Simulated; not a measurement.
Ideal-gas functions of `CS[SiH](Cl)Cl` at 600 K and 1 bar, from a frequency run at PBE0-D4/def2-TZVP.

Molar mass 147.1 g/mol, point group Cs (symmetry number 1), electronic degeneracy 1, moments of inertia 250.227, 315.339, 450.189 u Å². Harmonic wavenumbers (cm⁻¹, unscaled): 57, 114, 128, 181, 186, 304, 468, 571, 580, 722, 778, 786, 975, 991, 1348, 1466, 1475, 2280, 3073, 3170, 3172.

Use S(trans) = R[1.5 ln M + 2.5 ln T − 1.1517]; rotational temperatures θ = 24.2544 K / I; S(rot) = R[ln(√π/σ · √(T³/θAθBθC)) + 1.5]; for each mode x = 1.438777 ν̃/T, S = R[x/(eˣ − 1) − ln(1 − e⁻ˣ)] and H = RT x/(eˣ − 1); 1 cm⁻¹ = 0.0119627 kJ/mol; R = 8.31446 J/(mol·K).

Task: By hand: the entropy, in J/(mol·K).

Result: Translation 185.6. Rotation: θ = 0.0969, 0.0769, 0.0539 K, giving 129.5. Vibration, mode by mode: 24.87, 19.12, 18.17, 15.32, 15.10, 11.12, 7.78, 6.32, 6.21, 4.72, 4.24, 4.18, 2.92, 2.83, 1.44, 1.15, 1.13, 0.23, 0.04, 0.04, 0.04, in all 147.0. Electronic 0.0. Sum 462.1 J/(mol·K).

Task: By hand: H − E and G − E in kJ/mol, counted from the electronic energy.

Result: Zero-point energy ½ × 22825 × 0.0119627 = 136.5; thermal vibration 41.5; translation, rotation and pV give 4 RT = 20.0. H − E = 198.0 kJ/mol, and G − E = 198.0 − 600 × 462.1/1000 = -79.3 kJ/mol.

Vibration gives 32 % of the entropy, 62.2 J/(mol·K) of it from the modes under 150 cm⁻¹: soft modes count most, and the harmonic formula is weakest for them. The sum counts one conformer and one mirror image; others add a mixing term.

Wall-clock times of runs on this molecule (9 atoms): PBE0-D4/def2-TZVP relaxation, 1.7 min; PBE0-D4/def2-TZVP vibrational analysis, 8.4 min. They ran on 2 threads (processor not recorded). The program was a development build.
